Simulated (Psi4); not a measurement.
# How methods differ on AlHSClF (SMILES [F][Al]([SH])[Cl])

The species is AlHSClF (5 atoms), meant as a singlet with charge 0. As SMILES, `[F][Al]([SH])[Cl]`. Geometry: relaxed at PBE0-D4/def2-TZVP. This is one conformer, not always the lowest.

Quantity: the vertical energy of the triplet above the singlet, in eV. The values are calculated.

```
              level                    kind  program  value (eV)  CPU time (all runs)
    BHLYP/6-311+G**           global hybrid     Psi4        5.67                 49 s
   M06-2X/6-311+G**         hybrid meta-GGA     Psi4        5.69                 81 s
    TPSSh/6-311+G**         hybrid meta-GGA     Psi4        5.52              2.7 min
CAM-B3LYP/6-311+G**  range-separated hybrid     Psi4        5.65                 55 s
    HSE06/6-311+G**  range-separated hybrid     Psi4        5.52              2.6 min
  wB97X-V/6-311+G**  range-separated hybrid     Psi4        5.91                4 min
    wB97X/6-311+G**  range-separated hybrid     Psi4        5.92                 54 s
```

The values span 5.52 to 5.92 eV. Times are those of the runs behind each value, whatever else they computed, on shared processors of several kinds: orders of magnitude only.

Time and hardware: 14 timed runs behind this (inputs of 5 atoms) took 14 s to 2.5 min of wall time each (median 45 s), on one thread of Intel Xeon Platinum 8259CL (Skylake/Cascade Lake) or Intel Xeon Platinum 8488C (Sapphire Rapids). The hosts were shared with other jobs.
